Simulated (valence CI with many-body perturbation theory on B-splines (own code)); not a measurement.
# Pa⁸⁴⁺: calculated level list

Level of theory: configuration interaction combined with many-body perturbation theory (CI+MBPT): five valence electrons over a frozen Dirac-Fock core [He], radial functions for each j: 9 s, 9 p, 8 d, 6 f, 3 g, 1 h, with the one-electron correlation potential Σ1 (screened to all orders), the two-electron term Σ2, the three-electron term Σ3, Breit, model QED; selected single and double excitations, second order for the rest (own B-spline code, finite nucleus).

No measured spectrum was set against this ion. As an estimate, large intervals hold to a few tenths of a per cent, small ones and those within an open d or f shell to about a per cent. Among the levels kept, up to 1300 cm⁻¹ of a level comes from second order outside the variational space, and about a tenth of that is noise between levels of different J, which matters for small intervals.

Levels 1 to 45 of 78, with energies above the lowest level, (2s^2 2p1/2^2 2p3/2) J=3/2. "Leading %" is the weight of the configuration and term that name the level; weights of strongly mixed levels are sums over their largest components and can fall short. In the jj column 3d3/2^4 stands for four electrons in 3d with j = 3/2. Lifetimes count E1, E2, E3, M1 and M2 decay at the calculated energies, and are blank where another channel may lead or the interval is too uncertain; long ones can be off by a factor of two.

```tsv
No.	Configuration	Term	J	E (Ry)	Leading %	Second component	Lifetime	Leading jj
1	2s²2p³	²P°	3/2	0.0	49	28 % 2s²2p³ ²D°		2s^2 2p1/2^2 2p3/2 (100 %)
2	2s²2p³	⁴S°	3/2	274.6	56	44 % 2s²2p³ ²D°	2.19 ps	2s^2 2p1/2 2p3/2^2 (100 %)
3	2s²2p³	²D°	5/2	276.1	100		12.2 ps	2s^2 2p1/2 2p3/2^2 (100 %)
4	2s²2p³	²P°	1/2	281.7	100		4.10 ps	2s^2 2p1/2 2p3/2^2 (100 %)
5	2s2p⁴	⁴P	5/2	310.6	68	32 % 2s2p⁴ ²D	39.6 fs	2s 2p1/2^2 2p3/2^2 (100 %)
6	2s2p⁴	²S	1/2	321.2	66	24 % 2s2p⁴ ⁴P	11.6 fs	2s 2p1/2^2 2p3/2^2 (100 %)
7	2s2p⁴	²P	3/2	321.3	54	34 % 2s2p⁴ ²D	6.06 fs	2s 2p1/2^2 2p3/2^2 (100 %)
8	2s²2p³	²P°	3/2	557.3	50	28 % 2s²2p³ ²D°	723 fs	2s^2 2p3/2^3 (99 %)
9	2s2p⁴	⁴P	3/2	588.2	87	9 % 2s2p⁴ ²D	12.3 fs	2s 2p1/2 2p3/2^3 (100 %)
10	2s2p⁴	²D	5/2	591.4	68	32 % 2s2p⁴ ⁴P	12.4 fs	2s 2p1/2 2p3/2^3 (100 %)
11	2s2p⁴	²P	1/2	598.6	66	34 % 2s2p⁴ ⁴P	5.07 fs	2s 2p1/2 2p3/2^3 (100 %)
12	2s2p⁴	²D	3/2	598.9	57	42 % 2s2p⁴ ²P	5.12 fs	2s 2p1/2 2p3/2^3 (100 %)
13	2p⁵	²P°	3/2	638.6	99		4.13 fs	2p1/2^2 2p3/2^3 (99 %)
14	2s2p⁴	⁴P	1/2	875.5	42	34 % 2s2p⁴ ²S	5.98 fs	2s 2p3/2^4 (100 %)
15	2p⁵	²P°	1/2	916.4	100		3.07 fs	2p1/2 2p3/2^4 (100 %)
16	2s²2p²3s	⁴P	1/2	971.6	45	33 % 2s²2p²3s ²S	1.48 fs	2s^2 2p1/2^2 3s (100 %)
17	2s²2p²3p	²P°	1/2	982.6	47	38 % 2s²2p²3p ⁴D°	98.5 fs	2s^2 2p1/2^2 3p1/2 (100 %)
18	2s²2p²3p	²P°	3/2	1064.8	36	19 % 2s²2p²3p ⁴D°	54.6 fs	2s^2 2p1/2^2 3p3/2 (100 %)
19	2s²2p²3d	²D	3/2	1073.2	44	32 % 2s²2p²3d ⁴F	1.63 fs	2s^2 2p1/2^2 3d3/2 (100 %)
20	2s²2p²3d	²D	5/2	1093.3	37	18 % 2s²2p²3d ⁴D	287 as	2s^2 2p1/2^2 3d5/2 (100 %)
21	2s²2p²3s	⁴P	3/2	1248.3	88	10 % 2s²2p²3s ²P	2.44 fs	2s^2 2p1/2 2p3/2 3s (100 %)
22	2s²2p²3s	²P	1/2	1249.3	67	33 % 2s²2p²3s ⁴P	1.09 fs	2s^2 2p1/2 2p3/2 3s (100 %)
23	2s²2p²3s	²D	5/2	1249.7	66	34 % 2s²2p²3s ⁴P	2.17 fs	2s^2 2p1/2 2p3/2 3s (100 %)
24	2s²2p²3s	²D	3/2	1250.4	64	35 % 2s²2p²3s ²P	1.15 fs	2s^2 2p1/2 2p3/2 3s (100 %)
25	2s²2p²3p	⁴P°	1/2	1259.0	49	28 % 2s²2p²3p ⁴D°	155 fs	2s^2 2p1/2 2p3/2 3p1/2 (100 %)
26	2s²2p²3p	⁴D°	3/2	1259.5	54	23 % 2s²2p²3p ²D°	131 fs	2s^2 2p1/2 2p3/2 3p1/2 (100 %)
27	2s²2p²3p	²F°	5/2	1260.3	51	30 % 2s²2p²3p ²D°	106 fs	2s^2 2p1/2 2p3/2 3p1/2 (100 %)
28	2s²2p²3p	²P°	3/2	1265.1	43	24 % 2s²2p²3p ²D°	72.7 fs	2s^2 2p1/2 2p3/2 3p1/2 (99 %)
29	2s2p³3s	⁴P°	5/2	1280.5	49	24 % 2s2p³3s ⁶S°	2.92 fs	2s 2p1/2^2 2p3/2 3s (100 %)
30	2s2p³3s	²P°	3/2	1283.4	36	22 % 2s2p³3s ⁴S°	1.26 fs	2s 2p1/2^2 2p3/2 3s (99 %)
31	2s2p³3s	²P°	1/2	1290.0	44	29 % 2s2p³3s ⁴D°	1.10 fs	2s 2p1/2^2 2p3/2 3s (100 %)
32	2s2p³3s	²P°	3/2	1291.0	40	20 % 2s2p³3s ⁴S°	2.25 fs	2s 2p1/2^2 2p3/2 3s (100 %)
33	2s2p³3p	²D	5/2	1292.3	27	19 % 2s2p³3p ⁴D	775 as	2s 2p1/2^2 2p3/2 3p1/2 (100 %)
34	2s2p³3p	⁴P	3/2	1292.4	30	19 % 2s2p³3p ⁶P	1.98 fs	2s 2p1/2^2 2p3/2 3p1/2 (100 %)
35	2s2p³3p	²P	1/2	1300.9	37	19 % 2s2p³3p ⁴P	713 as	2s 2p1/2^2 2p3/2 3p1/2 (100 %)
36	2s2p³3p	²D	3/2	1301.0	36	20 % 2s2p³3p ⁴F	1.08 fs	2s 2p1/2^2 2p3/2 3p1/2 (100 %)
37	2s²2p²3p	⁴D°	5/2	1340.4	51	35 % 2s²2p²3p ⁴P°	52.6 fs	2s^2 2p1/2 2p3/2 3p3/2 (100 %)
38	2s²2p²3p	²P°	1/2	1340.8	37	30 % 2s²2p²3p ⁴P°	47.8 fs	2s^2 2p1/2 2p3/2 3p3/2 (100 %)
39	2s²2p²3p	²D°	3/2	1341.1	53	18 % 2s²2p²3p ²P°	46.2 fs	2s^2 2p1/2 2p3/2 3p3/2 (100 %)
40	2s²2p²3p	²F°	7/2	1341.5	66	34 % 2s²2p²3p ⁴D°	46.3 fs	2s^2 2p1/2 2p3/2 3p3/2 (100 %)
41	2s²2p²3p	⁴S°	3/2	1343.7	35	28 % 2s²2p²3p ²D°	57.5 fs	2s^2 2p1/2 2p3/2 3p3/2 (100 %)
42	2s²2p²3p	²D°	5/2	1344.4	68	15 % 2s²2p²3p ²F°	47.8 fs	2s^2 2p1/2 2p3/2 3p3/2 (100 %)
43	2s²2p²3p	²P°	1/2	1346.8	88	8 % 2s²2p²3p ⁴D°	34.8 fs	2s^2 2p1/2 2p3/2 3p3/2 (100 %)
44	2s²2p²3d	⁴F	5/2	1350.3	51	39 % 2s²2p²3d ²F	2.22 fs	2s^2 2p1/2 2p3/2 3d3/2 (100 %)
45	2s²2p²3d	⁴F	3/2	1350.3	43	25 % 2s²2p²3d ²P	758 as	2s^2 2p1/2 2p3/2 3d3/2 (100 %)
```

The ionisation energy to 2s²2p² ³P0 of the next ion comes out as 25970 eV (NIST: 25970 ± 200 eV (theoretical)). All 78 levels together are meant to be complete up to 1405.1 Ry.

The calculation behind this needed 2.8 min on one thread of Arm Neoverse V1. The host was shared with other jobs.
